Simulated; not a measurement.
Species: neutral protactinium. Configuration: [Rn] 5f2 6d1 7s2.

Method: non-relativistic Kohn-Sham, exchange-only LDA, spin-polarised, spherical densities, point nucleus; open shells are filled with parallel spins first (spin-orbit coupling, left out, can overturn this in heavy ions); relativity is left out, which matters for an element this heavy; computed with a radial shooting solver on a logarithmic mesh with Libxc functionals.

Energy parts (hartree):
| part | energy |
|---|---|
| total | -24991.7544 |
| kinetic | 24991.7544 |
| electron-nucleus | -59314.4734 |
| Hartree | 9738.8362 |
| exchange | -407.8717 |

Orbitals (lengths in bohr, moments of r in powers of bohr; r(max) is where P^2 peaks; r(90%) holds 90 % of the orbital's charge):
orbital,occ.,eigenvalue (hartree),r(90%),<r>,r(max)
1s down,1,-3606.223,0.0295,0.01663,0.01104
1s up,1,-3606.223,0.0295,0.01663,0.01104
2s up,1,-623.7826,0.107,0.06961,0.05975
2s down,1,-623.7813,0.107,0.06961,0.05975
2p up,3,-603.3800,0.0946,0.05870,0.04623
2p down,3,-603.3792,0.0946,0.05870,0.04623
3s up,1,-156.3950,0.252,0.1735,0.1617
3s down,1,-156.3863,0.252,0.1735,0.1617
3p up,3,-146.4129,0.245,0.1646,0.1515
3p down,3,-146.4048,0.245,0.1646,0.1515
3d up,5,-127.7061,0.220,0.1427,0.1181
3d down,5,-127.6999,0.220,0.1427,0.1180
4s up,1,-38.99883,0.529,0.3715,0.3533
4s down,1,-38.99363,0.529,0.3715,0.3533
4p up,3,-34.41735,0.534,0.3711,0.3500
4p down,3,-34.41191,0.534,0.3711,0.3500
4d up,5,-25.86795,0.543,0.3679,0.3376
4d down,5,-25.86181,0.543,0.3679,0.3376
4f up,7,-14.04191,0.551,0.3562,0.2872
4f down,7,-14.03357,0.551,0.3562,0.2872
5s up,1,-8.42419,1.09,0.7716,0.7304
5s down,1,-8.38620,1.09,0.7707,0.7299
5p up,3,-6.67232,1.15,0.8063,0.7542
5p down,3,-6.63174,1.14,0.8052,0.7535
5d up,5,-3.62660,1.31,0.9030,0.8157
5d down,5,-3.58035,1.31,0.9014,0.8145
6s up,1,-1.26562,2.44,1.720,1.569
6s down,1,-1.21322,2.45,1.724,1.571
6p up,3,-0.77848,2.80,1.941,1.724
6p down,3,-0.72902,2.81,1.949,1.728
5f up,2,-0.29233,2.20,1.378,1.043
5f down,0,-0.23883,2.22,1.384,1.039
6d up,1,-0.12250,4.68,3.019,2.348
7s up,1,-0.10962,6.87,4.700,4.038
7s down,1,-0.09125,7.41,5.015,4.230
6d down,0,-0.08586,5.09,3.202,2.377

The highest occupied level is 7s down at -2.483 eV. The configuration is held as typed, so some empty levels lie below it. The spin density at the nucleus is 0.397 e/bohr^3 (1s 0.001, 2s -0.107, 3s -0.203, 4s -0.018, 5s -1.417, 6s 0.670, 7s 1.471). The density falls to 0.001 e/bohr^3 at r = 5.63 bohr. Virial ratio -V/T = 2.00000. Summed over all electrons, <r^2> = 121.4 bohr^2, which gives a Langevin (diamagnetic) susceptibility term of -96.2 x 10^-6 cm^3/mol. For comparison, the ionisation energy in NIST's Atomic Spectra Database is 5.9 eV (semi-empirical). In exact Kohn-Sham theory the highest level is minus the ionisation energy, but local and semilocal functionals leave it too shallow, through self-interaction and a potential that decays too fast; potentials with the right tail come closer. The electron density at the nucleus is 5.43e+05 e/bohr^3.

Time and hardware: the calculation behind this took 0.27 s of wall time on one thread (processor not recorded).
